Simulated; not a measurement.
Exchange-correlation energy per electron (eV) across the periodic table, neutral atoms in their NIST ground configurations, period by period with the f blocks last; some elements are not shown. Method: scalar-relativistic Kohn-Sham, PBEsol, spin-polarised, spherical densities, finite nucleus; open shells are filled with parallel spins first (spin-orbit coupling, left out, can overturn this in heavy ions); Fermi nuclear charge, rms radius of each element as measured or else 0.836 A^(1/3) + 0.57 fm; computed with a radial shooting solver on a logarithmic mesh with Libxc functionals.

He -13.66
Li -15.69  Be -17.77  B -19.97  C -22.48  N -25.24  O -27.48  F -30.00  Ne -32.75
Mg -36.01  Al -37.54  Si -39.13  P -40.76  S -42.25  Cl -43.81  Ar -45.42
K -46.60  Ca -47.76  Sc -49.17  Ti -50.67  V -52.24  Cr -54.16  Mn -55.53  Fe -57.04  Co -58.59  Ni -60.20  Cu -62.08  Zn -63.55  Ga -64.93  Ge -66.30  As -67.67  Se -68.95  Br -70.24  Kr -71.55
Rb -72.65  Sr -73.74  Zr -76.08  Nb -77.43  Mo -78.69  Tc -79.80  Ru -81.08  Rh -82.31  Pd -83.66  Ag -84.84  Cd -85.98  In -87.08  Sn -88.17  Sb -89.27  Te -90.33  I -91.40  Xe -92.47
Cs -93.43  Ba -94.38  Lu -113.3  Hf -114.5  Ta -115.7  W -116.9  Re -118.2  Os -119.3  Ir -120.5  Pt -121.8  Au -123.0  Hg -124.1  Tl -125.2  Pb -126.4  Bi -127.5  Po -128.6  At -129.7  Rn -130.8
Fr -131.9  Ra -132.9  Lr -151.5  Rf -152.8  Db -154.1  Sg -155.4  Bh -156.7  Hs -158.0
La -95.38  Ce -96.57  Pr -97.94  Nd -99.19  Pm -100.5  Sm -101.7  Eu -103.1  Gd -104.2  Tb -105.5  Dy -106.8  Ho -108.1  Er -109.4  Tm -110.8  Yb -112.1
Ac -134.0  Th -135.1  Pa -136.3  U -137.5  Np -138.7  Pu -140.0  Am -141.3  Cm -142.5  Bk -143.8  Cf -145.0  Es -146.3  Fm -147.6  Md -148.9  No -150.3

Run times: 105 timed runs behind this took 0.06 to 4.9 s of wall time each (median 0.27 s), on one thread (processor not recorded).
